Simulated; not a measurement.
Ta I, configuration [Xe] 4f14 5d3 6s2. Calculated with a radial shooting solver on a logarithmic mesh with Libxc functionals: non-relativistic Kohn-Sham, XLYP, spin-polarised, spherical densities, point nucleus; open shells are filled with parallel spins first (spin-orbit coupling, left out, can overturn this in heavy ions); relativity is left out, which matters for an element this heavy.

Local quantities along the radius. ELF = 1/(1 + alpha^2) is the electron localisation function; alpha = (tau - tau_W)/tau_unif compares the Pauli kinetic energy density with that of the uniform gas (summed over spins); 4 pi r^2 rho is in e/bohr; s = |grad rho|/(2 (3 pi^2)^(1/3) rho^(4/3)) is the reduced gradient.

r (bohr),ELF,alpha,4 pi r^2 rho,s
0.001757,0.999,0.02677,8.355,0.3935
0.0024,0.999,0.03039,14.20,0.4057
0.003253,0.999,0.03596,23.03,0.4224
0.004444,0.998,0.04552,36.14,0.4464
0.006071,0.996,0.06284,53.28,0.4804
0.008294,0.991,0.09741,72.23,0.5284
0.01133,0.970,0.1751,87.81,0.5933
0.01548,0.880,0.3697,93.65,0.6665
0.02115,0.587,0.8395,88.95,0.6870
0.02889,0.335,1.411,85.48,0.5193
0.03947,0.443,1.120,99.62,0.2938
0.05349,0.687,0.6745,123.7,0.3020
0.07308,0.669,0.7034,125.9,0.4275
0.09984,0.395,1.238,106.3,0.4110
0.1364,0.492,1.016,110.9,0.2268
0.1863,0.710,0.6393,114.4,0.3552
0.2546,0.399,1.227,74.86,0.5124
0.3478,0.392,1.244,64.72,0.1715
0.4751,0.720,0.6241,71.72,0.3009
0.6491,0.546,0.9125,42.24,0.5695
0.8797,0.303,1.515,19.88,0.5627
1.202,0.563,0.8813,12.73,0.5288
1.642,0.548,0.9084,6.478,0.8246
2.243,0.254,1.715,2.558,0.9949
3.064,0.340,1.394,1.277,0.9460
4.186,0.595,0.8253,0.6044,1.400
5.719,0.613,0.7946,0.1710,2.692
7.813,0.366,1.315,0.02359,6.428
10.67,0.054,4.177,0.001176,21.96

On this mesh the ELF has minima near r = 0.029, 0.12, 0.30, 0.88, 2.6 bohr, which separate the shells, and maxima near 0.063 (0.72), 0.19 (0.71), 0.48 (0.72), 1.4 (0.62), 4.9 (0.64).

Time and hardware: the run behind this took 0.28 s of wall time on one thread of Arm Neoverse V2. The host was shared with other jobs, which can slow a run.
